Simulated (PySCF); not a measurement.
[PySCF 2.14.0 with density-fitted response routines: PBE0/pcSseg-1 with gauge-including orbitals; geometry: GFN2-xTB; equivalent nuclei averaged; non-relativistic Hamiltonian; one conformer; in vacuum]

References, each an isolated molecule treated in the same way: 1H (σref 31.72), 13C (σref 186.93) vs TMS. Shifts are as computed. Against solution values, carbons near 30 ppm lie about +3 ppm off and those near 130 ppm about +5 ppm. Of 1211 compounds with measured shifts, 218 miss one by over three times the rms of a fit or turn the order of signals round; such compounds aren't used in these exercises.

(1) Order these molecules by the shift of their most deshielded carbon-bound hydrogen, lowest δ first.
A. CO/C(C)=C(/F)C(=O)F
B. C[C@@H]1C=C1OC=O
C. CC(=O)c1cccpc1C
D. CC1=NN([SiH3])C[C@H]1F

(2) Order these molecules by the shift of their most deshielded carbon, lowest δ first.
A. CO/C(C)=C(/F)C(=O)F
B. CC(=O)c1cccpc1C
C. CC1=NN([SiH3])C[C@H]1F
D. C[C@@H]1C=C1OC=O

(3) How many 13C and 1H signals does each give (equivalence by symmetry and fast rotation, but not about amide C–N or C=N bonds)? `CC1=NN([SiH3])C[C@H]1F`, `CO/C(C)=C(/F)C(=O)F`, `C[C@@H]1C=C1OC=O`, `CC(=O)c1cccpc1C`

Answers

(1) A (4.00 ppm, hydrogen on a methyl carbon bonded to O), D (5.89 ppm, hydrogen on an sp3 CH bonded to F), B (8.23 ppm, hydrogen on an ester carbonyl carbon), C (9.15 ppm, hydrogen on an aromatic CH).

(2) C (145.6 ppm, C=N carbon), D (162.2 ppm, ester carbonyl carbon), A (170.5 ppm, alkene carbon bearing oxygen), B (211.4 ppm, ketone carbonyl carbon).

(3) CC1=NN([SiH3])C[C@H]1F: 4 C, 5 H; CO/C(C)=C(/F)C(=O)F: 5 C, 2 H; C[C@@H]1C=C1OC=O: 5 C, 4 H; CC(=O)c1cccpc1C: 8 C, 5 H.

Time and hardware: 4 timed runs behind this (PBE0/pcSseg-1 NMR shielding; inputs of 13 to 19 atoms) took 18 s to 1.7 min of wall time each, on one thread of Arm Neoverse V1 (where recorded). Some hosts were shared, so the times are rough.
